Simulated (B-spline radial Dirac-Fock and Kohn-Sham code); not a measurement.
# How the binding energies of Np⁸⁸⁺ add up

System: Np⁸⁸⁺, configuration [He] 2s2 2p1; nuclear rms radius 5.7436 fm (A = 237).

Input of the calculation (task.json; shells as n, l, electrons):

```json
{"items": [{
  "Z": 93,
  "q": 88,
  "cfg": [[1, 0, 2], [2, 0, 2], [2, 1, 1]],
  "A": 237,
  "rrms": 5.7436,
  "do": ["binding"]
}]}
```

Run with: `python xray_run.py task.json out`

Calculated with a radial B-spline solver, using relaxed Dirac-Fock hole states (ΔSCF) with Breit and QED corrections and a finite nucleus. No correlation. Energies are counted from the vacuum level.

All terms are in eV, carry their sign (relaxation lowers the binding energy) and add up to the binding energy; ⟨r⟩ is the mean radius of the orbital in the initial state.

```
 subshell  −ε (Koopmans)  relaxation    Gaunt  retardation  self-energy  vacuum polarisation  binding energy  ⟨r⟩ (bohr)
   K (1s)       131580.4      -10.85  -405.05        11.38      -361.21                91.51        130906.2       0.013
  L1 (2s)        32913.6       -0.91   -51.04         4.27       -64.12                15.58         32817.3       0.054
L2,3 (2p)        29676.0       -0.88   -57.15        14.68        -7.67                 0.60         29625.6       0.053
```

For the deepest level, K (1s), the Breit terms make up -0.301 % of the binding energy, QED -0.206 % and orbital relaxation -0.008 %.

Going to the tabulated ground configuration of the next ion removes an electron from L2,3 (2p), computed at 29625.6 eV. NIST lists 32500 ± 300 eV as the ionisation energy of this species (theoretical), +2874.38 eV from the computed value. Where a p, d or f shell is open in either ion the computed value averages over both j values and all terms, while the table refers to the lowest levels; that difference holds spin-orbit splitting (largest in heavy or highly charged ions), term energies where several electrons share open shells, and correlation, and it can reach 10 % or more.
